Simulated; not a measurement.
Pa2+, 89 electrons, occupied as [Rn] 5f2 6d1 (the NIST ground configuration).

Calculated with a radial shooting solver on a logarithmic mesh with Libxc functionals: Dirac Kohn-Sham, PBE, spin-unpolarised, spherical densities, point nucleus; open shells fill j = l - 1/2 first.

Energy parts (eV):
| part | energy |
|---|---|
| total | -742908.23 |
| kinetic | 906387.79 |
| electron-nucleus | -1913100.38 |
| Hartree | 276562.18 |
| exchange-correlation | -12757.82 |

Orbitals (lengths in bohr, moments of r in powers of bohr; <r^-3> diverges for s and p1/2):
orbital,occ.,eigenvalue (eV),<r^2>,<1/r>,<r^-3>
1s1/2,2,-112806.3,0.0002695,120.7,-
2s1/2,2,-20988.85,0.003980,30.41,-
2p1/2,2,-20226.61,0.002751,30.30,-
2p3/2,4,-16599.00,0.003918,22.50,33950
3s1/2,2,-5286.405,0.02575,11.07,-
3p1/2,2,-4941.294,0.02317,10.96,-
3p3/2,4,-4107.873,0.02932,8.902,8381
3d3/2,4,-3561.480,0.02203,8.805,1489
3d5/2,6,-3391.520,0.02367,8.386,1153
4s1/2,2,-1345.819,0.1198,4.739,-
4p1/2,2,-1191.089,0.1198,4.624,-
4p3/2,4,-975.0637,0.1476,3.916,2195
4d3/2,4,-728.6474,0.1476,3.735,364.8
4d5/2,6,-688.8246,0.1566,3.588,275.1
4f5/2,6,-365.3297,0.1518,3.315,67.23
4f7/2,8,-355.0654,0.1563,3.260,63.01
5s1/2,2,-305.6756,0.5211,2.090,-
5p1/2,2,-246.3112,0.5690,1.976,-
5p3/2,4,-196.0863,0.7023,1.716,508.3
5d3/2,4,-109.4933,0.9036,1.491,69.00
5d5/2,6,-102.0939,0.9624,1.436,51.31
5f5/2,2,-15.0922,2.906,0.8769,5.003
5f7/2,0,-14.3756,3.088,0.8531,4.543
6s1/2,2,-58.0163,2.555,0.8784,-
6p1/2,2,-41.0916,3.216,0.7758,-
6p3/2,4,-32.8988,4.132,0.6706,80.04
6d3/2,1,-14.2457,8.706,0.4593,6.032
6d5/2,0,-13.6104,9.382,0.4409,4.387

The highest occupied level is 6d3/2 at -14.246 eV. The configuration is held as typed, so some empty levels lie below it. Summed over all electrons, <r^2> = 62.20 bohr^2, which gives a Langevin (diamagnetic) susceptibility term of -49.3 x 10^-6 cm^3/mol.

Cost: the calculation behind this needed 0.31 s of wall time on one thread (processor not recorded).
